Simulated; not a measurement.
Species: the californium ion Cf4+. Configuration: [Rn] 5f7 7s1 (not the ground configuration). Method: Dirac Kohn-Sham, PBEsol, spin-unpolarised, spherical densities, finite nucleus; open shells fill j = l - 1/2 first; Fermi nuclear charge, rms radius 5.84 fm (estimated from 0.836 A^(1/3) + 0.57 fm); computed with a radial shooting solver on a logarithmic mesh with Libxc functionals.

Normalised radial functions P(r) = r R(r) (large component), r in bohr:

r,6p3/2,6d5/2,7s1/2
0.0024,0.0080,0.0001,0.0606
0.003786,0.0176,0.0003,0.0681
0.006022,0.0372,0.0012,0.0647
0.009578,0.0735,0.0040,0.0396
0.01523,0.1285,0.0128,-0.0150
0.02403,0.1801,0.0367,-0.0809
0.03822,0.1569,0.0899,-0.0934
0.06079,-0.0300,0.1652,0.0215
0.09668,-0.2474,0.1693,0.1417
0.1525,-0.0546,-0.0340,-0.0232
0.2426,0.3500,-0.2581,-0.1853
0.3858,-0.0962,0.0225,0.1798
0.6137,-0.4817,0.3958,0.1071
0.9682,0.4429,-0.0551,-0.4105
1.54,0.9442,-0.7295,0.0910
2.449,0.4043,-0.6590,0.7401
3.895,0.0434,-0.1972,0.3911
6.145,0.0007,-0.0144,0.0409

6p3/2: eigenvalue -66.534 eV, 4 radial nodes at r = 0.0576, 0.161, 0.365, 0.809 bohr, <r> = 1.58 bohr, 90 % of the charge inside 2.25 bohr. 6d5/2 (empty): eigenvalue -37.367 eV, 3 radial nodes at r = 0.145, 0.378, 0.937 bohr, <r> = 2.10 bohr, 90 % of the charge inside 3.05 bohr. 7s1/2: eigenvalue -35.401 eV, 6 radial nodes at r = 0.0137, 0.0572, 0.147, 0.320, 0.666, 1.47 bohr, <r> = 2.72 bohr, 90 % of the charge inside 3.81 bohr.

The calculation behind this took 0.28 s on one thread (processor not recorded).
